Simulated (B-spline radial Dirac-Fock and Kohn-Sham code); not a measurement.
# Cm³³⁺: scattering cross sections and density moments

System: the Cm³³⁺ ion, configuration [Kr] 4d10 4f14 5s2 5p1.

The computed values come from a radial finite-basis atomic code: Dirac-Fock orbitals of the configuration average with a finite nucleus.

```
Sum of ⟨r⟩                          : 14.81 bohr
Sum of ⟨r²⟩                         : 5.278 bohr²
Sum of ⟨1/r⟩                        : 812.73 per bohr
Langevin diamagnetic susceptibility : -4.18 × 10⁻⁶ cm³/mol
Lamb shielding (α²/3)Σ⟨1/r⟩         : 14430 ppm
```

Coherent scattering is the Thomson cross section weighted by f₀², without anomalous dispersion; incoherent scattering is Klein-Nishina weighted by S. The Lamb formula is the non-relativistic shielding expression. Electron correlation is left out. A dash stands where the photon energy is too low for the impulse approximation behind that column.

| hν (keV) | coherent (b) | incoherent (b) | incoherent per electron (b) |
| --- | --- | --- | --- |
| 1 | 2630 | – | – |
| 2 | 2599 | – | – |
| 5 | 2399 | 1.562 | 0.0248 |
| 10 | 1881 | 4.620 | 0.0733 |
| 30 | 629.1 | 14.33 | 0.227 |
| 100 | 105.0 | 23.10 | 0.367 |
| 200 | 31.98 | 22.34 | 0.355 |
| 1000 | 1.606 | 13.05 | 0.207 |

Incoherent scattering overtakes coherent scattering between 200 and 1000 keV.
